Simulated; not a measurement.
# One molecule, several partners

SiNH₅ (SMILES [SiH3]N) beside different partners, each pair relaxed from a docking trial to one local arrangement, named by its closest contact against the van der Waals radii; a more strongly bound one may exist. Pairs that react, share a proton or have a doubtful reference are left out. Counterpoise interaction energies from the frozen fragments; negative means bound. Gas-phase electronic energies, without zero-point energy, by CCSD(T) at an estimated basis limit (MP2 extrapolated from triple and quadruple zeta, plus CCSD(T) − MP2 in triple zeta); the program, def2-TZVPPD and QZVPPD, frozen cores, on PBE0-D4/def2-TZVP (TZVPD for anions) structures. Extrapolation: Hartree–Fock as exp(−7.88 √X), correlation as X^−2.97.

```tsv
partner	closest contact, atom of SiNH₅ first (Å)	interaction energy (kJ/mol)
C₂H₂ (SMILES C#C)	H···C 2.69	-10.6
SiH₄	N···Si 3.21	-9.4
Br⁻	H···Br 2.36	?
N₂	H···N 2.64	-4.3
H₂O	N···H 2.00	-21.3
HF	N···H 1.69	-46.3
```

Problem. What is the interaction energy with Br⁻? (To be estimated.)

Solution. Computed: -53.3 kJ/mol. It counts from the two fragments frozen as in the pair.

No T1 diagnostic of these runs exceeds 0.014. The filled d shells of Br are correlated in sets not built for that, so values that involve them are less sure.

For scale, one of the runs: CCSD(T)/def2-TZVPPD, 286 basis functions, launched by `dft run in.yaml --threads 4 --pin off --events-out ev --progress --plain --max-ram 9574MiB`. Hardware: 4 CPU threads of an Arm Neoverse V2, shared host. Wall time 2 min; peak host memory 8 GiB.
